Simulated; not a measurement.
The nuclear charge of the neptunium ion Np2+ is varied continuously with 91 electrons held in [Rn] 5f5. Calculated with a radial shooting solver on a logarithmic mesh with Libxc functionals: scalar-relativistic Kohn-Sham, PBE, spin-unpolarised, spherical densities, point nucleus. By the Hellmann-Feynman theorem dE/dZ = E(electron-nucleus)/Z, the electronic potential at the nucleus. The scalar-relativistic energy here is not variational (the density holds large components alone), so the two differ by a part that grows with Z.

Z = 92: E (hartree) -27978.7243; E(electron-nucleus)/Z (hartree) -770.366; HOMO 5f; e(HOMO) (eV) -3.786; <r> HOMO (bohr) 1.814
Z = 92.5: E (hartree) -28370.8614; E(electron-nucleus)/Z (hartree) -777.532; HOMO 5f; e(HOMO) (eV) -8.456; <r> HOMO (bohr) 1.587
Z = 93: E (hartree) -28766.7069; E(electron-nucleus)/Z (hartree) -784.714; HOMO 5f; e(HOMO) (eV) -14.322; <r> HOMO (bohr) 1.456
Z = 93.5: E (hartree) -29166.2765; E(electron-nucleus)/Z (hartree) -791.929; HOMO 5f; e(HOMO) (eV) -21.007; <r> HOMO (bohr) 1.363
Z = 94: E (hartree) -29569.5915; E(electron-nucleus)/Z (hartree) -799.183; HOMO 5f; e(HOMO) (eV) -28.343; <r> HOMO (bohr) 1.292

The central difference of E at Z = 93 is -795.415 hartree, to compare with the third column; the second derivative is -14.9 hartree.

Time and hardware: 5 timed runs behind this needed 0.16 to 0.19 s of wall time each (median 0.19 s), on one thread (processor not recorded).
